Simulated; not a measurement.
Input for the program: U-CCSD(T)/cc-pVTZ on FGaH4O (SMILES O.[F][GaH2]), a point of a bond scan (R = 1.869 Å). The run froze 16 orbitals, filled d shells among them.

Input:
```yaml
crystal:
  periodic: [false, false, false]
  atoms:
    - {symbol: Ga, position_ang: [0.35456496, -0.41925866, -0.04569609]}
    - {symbol: H, position_ang: [0.68241833, -1.34732670, 1.54306616]}
    - {symbol: H, position_ang: [1.26663665, -0.18702205, -1.29555498]}
    - {symbol: F, position_ang: [-1.41404782, -0.28321277, -0.43270988]}
    - {symbol: O, position_ang: [0.03842161, 1.62799176, 0.61154418]}
    - {symbol: H, position_ang: [-0.90847460, 1.59971507, 0.38587673]}
    - {symbol: H, position_ang: [0.44160570, 2.30195500, 0.05002015]}
basis:
  gaussian:
    orbitals: cc-pVTZ
correlation: {method: ccsd_t, electrons: outside_noble_gas}
scf: {omitted_lower_state_checks: [cluster_reference]}
magnetization: {spin_polarized: true, initial_magnetization: 0}
```

It printed:

```
WARN dft: RAYON_NUM_THREADS=1 ignored (pool sized by the plan → 1); use --threads N
Functional definition: HF
these checks for a lower state are left out or cut short: cluster_reference
integrals: 0.68 GiB planned
962 factors; integrals over basis functions are off by at most 1.3e-3 eV
mean field: 0.65 GiB planned
mean field evaluation 1: about -57141.3798 eV, gradient 2.9e1 eV
mean field evaluation 2: about -57141.3843 eV, gradient 2.9e1 eV
mean field evaluation 4: about -57144.4203 eV, gradient 1.7e0 eV
mean field evaluation 8: about -57144.4474 eV, gradient 2.6e-4 eV
mean field -57144.44738645 eV, -2100.0197075545 hartree, gradient 1.6e-6 eV, S^2 0.000000; 0 other end points of the search recorded, 0 dependent functions left out
16 core orbitals not correlated, not the lowest: weight in the atoms' cores, before any rotation towards them, 0.978 or more for the frozen orbitals, at most 0.028 for the correlated occupied ones
reference -57144.44738645 eV, -2100.0197075545 hartree; 10, 10 occupied and 133, 133 virtual orbitals, 962 factors
second order -16.60178112 eV of doubles, -0.00000000 eV of singles
coupled cluster: 1.20 GiB planned
cycle   1  -16.61422133 eV  change   -1.2e-2 eV  update   8.8e-2
cycle   2  -16.99451606 eV  change   -3.8e-1 eV  update   2.9e-2
cycle   3  -17.10355536 eV  change   -1.1e-1 eV  update   1.5e-2
cycle   4  -17.09576789 eV  change    7.8e-3 eV  update   3.3e-3
cycle   5  -17.09339384 eV  change    2.4e-3 eV  update   1.4e-3
cycle   6  -17.09412881 eV  change   -7.3e-4 eV  update   4.5e-4
cycle   7  -17.09408970 eV  change    3.9e-5 eV  update   1.8e-4
cycle   8  -17.09401971 eV  change    7.0e-5 eV  update   5.2e-5
cycle   9  -17.09402704 eV  change   -7.3e-6 eV  update   2.0e-5
perturbative correction -0.49611157 eV, -0.0182317638 hartree
Total energy: -57162.03752506 eV, -2100.6661332253 hartree
Checks for a lower state left out: cluster_reference
```

Self-consistency was reached.

Cost: very roughly 2.6 core-minutes.
